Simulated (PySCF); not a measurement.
**Th⁸⁷⁺: ionisation energy**

Th⁸⁷⁺ [He] 2s1 [2s1/2^1, M_J = 1/2] → Th⁸⁸⁺ 1s2, as a difference of total energies. Computed with PySCF 2.14 in an uncontracted even-tempered set (16 s from 88 bohr⁻², ratio 2.4; 13 p from 110 bohr⁻², ratio 2.4; 5 d from 350 bohr⁻², ratio 2.6; 4 f from 530 bohr⁻², ratio 2.6), with the two-component X2C-1e Hamiltonian. Correlated levels: nothing frozen; the 22 highest virtual spinors dropped. "Screened" scales the spin-orbit matrix elements by Boettger's factors to mimic the two-electron term; Breit and QED terms are absent.

```json
{"method": "GHF (screened spin-orbit)", "ionisation energy (eV)": "31176.9", "difference from reference (eV)": "+54.1"}
{"method": "GMP2 (screened spin-orbit)", "ionisation energy (eV)": "31177.2", "difference from reference (eV)": "+54.4"}
```

Reference: 31122.8 ± 0.6 eV (theoretical estimate listed by NIST; NIST Atomic Spectra Database, ionization energies).

For this ion Breit and QED terms and the two-electron picture change, all absent here, outweigh the correlation shift from GHF to GMP2.
